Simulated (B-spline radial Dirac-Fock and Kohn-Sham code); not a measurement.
# Cross section and asymmetry of the 6d5/2 subshell of Th

System: atomic thorium in the configuration [Rn] 5f1 6d1 7s2 (not the ground configuration). The computed 6d5/2 threshold is 4.34 eV; without correlation, outer thresholds are uncertain by 1 to 2 eV. With an open shell the threshold is an average over the terms of the final ion.

Input of the calculation (task.json; shells as n, l, electrons):

```json
{"items": [{
  "Z": 90,
  "q": 0,
  "cfg": [[1, 0, 2], [2, 0, 2], [2, 1, 6], [3, 0, 2], [3, 1, 6], [3, 2, 10], [4, 0, 2], [4, 1, 6], [4, 2, 10], [4, 3, 14], [5, 0, 2], [5, 1, 6], [5, 2, 10], [5, 3, 1], [6, 0, 2], [6, 1, 6], [6, 2, 1], [7, 0, 2]],
  "A": 232,
  "rrms": 5.7848,
  "do": ["binding", "quiet", "photo", "scan"],
  "hv": [21.22, 37.9, 80, 119.0, 400, 800, 1620.0, 4610.0, 4630.0, 6000, 9500.0, 15000, 21400.0, 30700.0, 59318.2, 80000]
}]}
```

Command: `python xray_run.py task.json out`

Method: the independent-particle Dirac-Slater model, thresholds from Dirac-Fock. Computed with an atomic code on a B-spline grid. Interchannel coupling and autoionising resonances are not included, so magnitudes near threshold are approximate.

```tsv
kinetic energy (eV)	σ (Mb)	β
1.5	8.36	0.27
1.9	8.09	0.24
2.3	7.76	0.23
2.9	7.35	0.22
3.7	6.85	0.22
4.6	6.27	0.24
5.7	5.60	0.28
7.2	4.83	0.33
9.0	3.97	0.41
11.2	3.08	0.50
14.0	2.22	0.61
17.5	1.49	0.74
21.9	0.947	0.89
27.4	0.575	1.05
34.2	0.336	1.23
42.8	0.187	1.42
53.5	0.0982	1.63
66.9	0.0488	1.82
83.7	0.0231	1.97
104.7	0.0103	1.97
130.9	0.00459	1.59
163.6	0.00232	0.65
204.6	0.00155	-0.28
255.8	0.00135	-0.46
319.9	0.00129	-0.17
400.0	0.00120	0.21
```

The cross section shows no minimum in this range. It is largest at the lowest energy, 8.36 Mb. β ranges from -0.46 (at 255.8 eV) to 1.97.
